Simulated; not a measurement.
Consider the formal exchange of groups at a C–O bond: `C[O][Ge]([O]C)([O]C)[O]C` + `C[O][GeH]([F])[F]` → `CC[O][GeH]([F])[F]` + `C[O][Ge]([OH])([O]C)[O]C`.

Calculated with an electronic-structure code (gas phase, PBE0-D4/def2-TZVP geometries, no zero-point term in ΔE). CCSD(T)/CBS adds triple-zeta CCSD(T) − MP2 to the extrapolated MP2 energy (def2 sets, frozen cores). DFT in def2-TZVPP. B3LYP here is the variant with VWN-RPA as its local correlation; programs differ in this. For Ge outer-core shells are correlated without core-valence functions, which leaves a few kJ/mol of doubt a bond. Scalar relativity is left out up to krypton. Each species was taken in one conformer, which may not be the lowest.

```
     level  ΔE (kcal/mol)
  B3LYP-D4          -13.4
r2SCAN0-D4          -15.5
  BHLYP-D4          -13.7
    r2SCAN          -15.3
```

(1) What does CCSD(T)/CBS give? (Best estimate.)

Largest T1 diagnostic among the species: 0.012.

Answers

(1) Computed: -15.2 kcal/mol. The listed levels differ from it by 1.8, -0.3, 1.5, -0.1 kcal/mol.

The D4 term adds +1.0 kcal/mol with B3LYP and +0.6 kcal/mol with PBE0; it sums over pairs of atoms, weighted by their polarisabilities, and B3LYP, whose exchange is more repulsive, gets the larger term. In def2-TZVPP, CCSD(T) changes the Hartree–Fock value by −1.0 kcal/mol (the triples alone add +0.1 kcal/mol) and MP2 changes it by −2.2 kcal/mol.

CCSD(T)/CBS has its own doubt, a few kJ/mol and more with outer-core shells, so smaller differences from it don't rank the levels.

Wall times of runs on species here (9 to 21 atoms): BHLYP-D4/def2-TZVPP single point (4 runs), 3.7 to 18 s each on 2 to 5 threads, plus one NVIDIA H100 GPU for 3 of the runs; PBE0-D4/def2-TZVP vibrational analysis (2 runs), 2.6 to 3.4 min each on 2 to 4 threads, plus one NVIDIA H100 GPU for one of the runs. They ran on AMD EPYC 7R13 or Arm Neoverse N1 (where recorded). Some hosts and some GPUs were shared with other jobs. The program was a development build.
